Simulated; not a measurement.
Species: Zr2+. Configuration: [Ar] 3d10 4s2 4p5 4d2 4f1 (not the ground configuration). Calculated with a radial shooting solver on a logarithmic mesh with Libxc functionals: Dirac Kohn-Sham, exchange-only LDA, spin-unpolarised, spherical densities, finite nucleus; open shells fill j = l - 1/2 first; Fermi nuclear charge, rms radius 4.2694 fm.

Unscreened Slater integrals over Kohn-Sham orbitals (cm^-1). Large and small components are both included. Empty in this configuration: 4d5/2.

F0(4f5/2,4f5/2): 36991
F2(4f5/2,4f5/2): 19005
F4(4f5/2,4f5/2): 12297
F0(4f5/2,4d3/2): 47777
F2(4f5/2,4d3/2): 11999
G1(4f5/2,4d3/2): 9342.2
G3(4f5/2,4d3/2): 5392.9
F0(4f5/2,4p3/2): 48483
F2(4f5/2,4p3/2): 8030.6
G2(4f5/2,4p3/2): 3067.8
G4(4f5/2,4p3/2): 1992.1
F0(4f5/2,4p1/2): 48509
G2(4f5/2,4p1/2): 2900.4
F0(4f5/2,4d5/2): 47755
F2(4f5/2,4d5/2): 12094
F4(4f5/2,4d5/2): 5839.7
G1(4f5/2,4d5/2): 9470.2
G3(4f5/2,4d5/2): 5468.3
G5(4f5/2,4d5/2): 3750.0
F0(4d3/2,4d3/2): 108410
F2(4d3/2,4d3/2): 54741
F0(4d3/2,4p3/2): 123380
F2(4d3/2,4p3/2): 59980
G1(4d3/2,4p3/2): 74143
G3(4d3/2,4p3/2): 45173
F0(4d3/2,4p1/2): 124250
G1(4d3/2,4p1/2): 73280
F0(4d3/2,4d5/2): 108040
F2(4d3/2,4d5/2): 54558
G2(4d3/2,4d5/2): 54544
G4(4d3/2,4d5/2): 35680
F0(4p3/2,4p3/2): 147200
F2(4p3/2,4p3/2): 77446
F0(4p3/2,4p1/2): 148760
G2(4p3/2,4p1/2): 78143
F0(4p3/2,4d5/2): 122810
F2(4p3/2,4d5/2): 59534
G1(4p3/2,4d5/2): 73392
G3(4p3/2,4d5/2): 44711
F0(4p1/2,4p1/2): 150390
F0(4p1/2,4d5/2): 123670
G3(4p1/2,4d5/2): 44129
F0(4d5/2,4d5/2): 107670
F2(4d5/2,4d5/2): 54381
F4(4d5/2,4d5/2): 35573

Timing: the run behind this took 0.18 s on one thread (processor not recorded).
